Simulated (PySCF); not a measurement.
# Telling isomers of C5H9OPSi apart by NMR

[PySCF 2.14: PBE0/pcSseg-1 with gauge-including orbitals; geometry: GFN2-xTB; isolated molecule; single conformer; fast rotation and ring inversion assumed for equivalent nuclei; no relativistic terms]

Referencing at the same level of theory: TMS for 1H (31.72 ppm) and 13C (186.93 ppm). Splittings of carbon signals by F and P are missing where no couplings were computed. Where no couplings were computed, multiplicities follow the n + 1 count of equivalent neighbours, and m marks all less simple cases (inequivalent or close neighbours, rings, F or P nearby). Shifts are as computed. Against solution values, carbons near 30 ppm lie about +3 ppm off and those near 130 ppm about +5 ppm. Of 1211 compounds with measured shifts, 218 miss one by over three times the rms of a fit or turn the order of signals round; such compounds aren't used in these exercises.

(1) Tabulate the signals of `CP([SiH3])c1ccco1`, `CC1=C[P@@H](=O)C([SiH3])=C1`, `C[P@]1(=O)C=CC=C1[SiH3]` and their relative energies.

(2) What is the quickest way to tell CP([SiH3])c1ccco1 from CC1=C[P@@H](=O)C([SiH3])=C1?

(3) What is the quickest way to tell CC1=C[P@@H](=O)C([SiH3])=C1 from C[P@]1(=O)C=CC=C1[SiH3]?

(4) What is the quickest way to tell CP([SiH3])c1ccco1 from C[P@]1(=O)C=CC=C1[SiH3]?

## Answers

(1) 
| SMILES | carbon types | δC | δH | E rel. (kcal/mol) |
| --- | --- | --- | --- | --- |
| CP([SiH3])c1ccco1 | 1×C 3×CH 1×CH3 | 161.0, 150.4, 118.1, 118.0, 7.4 | 7.66 (m, 1H), 6.65 (m, 1H), 6.50 (m, 1H), 4.00 (m, 3H), 1.52 (m, 3H) | 4.2 |
| CC1=C[P@@H](=O)C([SiH3])=C1 | 2×C 2×CH 1×CH3 | 159.8, 159.7, 145.5, 135.5, 21.7 | 7.64 (m, 1H), 7.00 (m, 1H), 6.31 (m, 1H), 4.43 (m, 3H), 2.10 (s, 3H) | 5.3 |
| C[P@]1(=O)C=CC=C1[SiH3] | 1×C 3×CH 1×CH3 | 154.9, 146.0, 145.6, 144.8, 17.5 | 7.09 (m, 1H), 6.84 (m, 1H), 6.67 (m, 1H), 4.35 (m, 3H), 1.52 (m, 3H) | 0.0 |

Energies are electronic energies at PBE0/pcSseg-1 on these geometries, without zero-point or thermal terms, each for the one conformer computed, which needn't be the lowest.

(2) Both give the same number of carbon signals, but DEPT or the intensities differ. The first has an aromatic CH at 118.0 ppm, the second a fully substituted alkene carbon (C) at 145.5 ppm. Their most deshielded carbons lie at 161.0 and 159.8 ppm.

(3) Both give the same number of carbon signals, but DEPT or the intensities differ. The first has a fully substituted alkene carbon (C) at 159.7 ppm, the second an alkene CH at 146.0 ppm. Their most deshielded carbons lie at 159.8 and 154.9 ppm. In the proton spectra the most deshielded non-exchanging signals are 7.64 (m, 1H) and 7.09 (m, 1H).

(4) Both give the same number of carbon signals, with the same numbers of each carbon type, so the positions decide. The first has an aromatic CH at 118.0 ppm, the second a fully substituted alkene carbon (C) at 144.8 ppm. Their most deshielded carbons lie at 161.0 and 154.9 ppm. In the proton spectra the most deshielded non-exchanging signals are 7.66 (m, 1H) and 7.09 (m, 1H).

Time and hardware: 3 timed runs behind this (PBE0/pcSseg-1 NMR shielding; inputs of 17 atoms) took 26 to 93 s of wall time each, on one thread of Arm Neoverse N1 or Arm Neoverse V2 (where recorded). Some hosts were shared with other jobs.
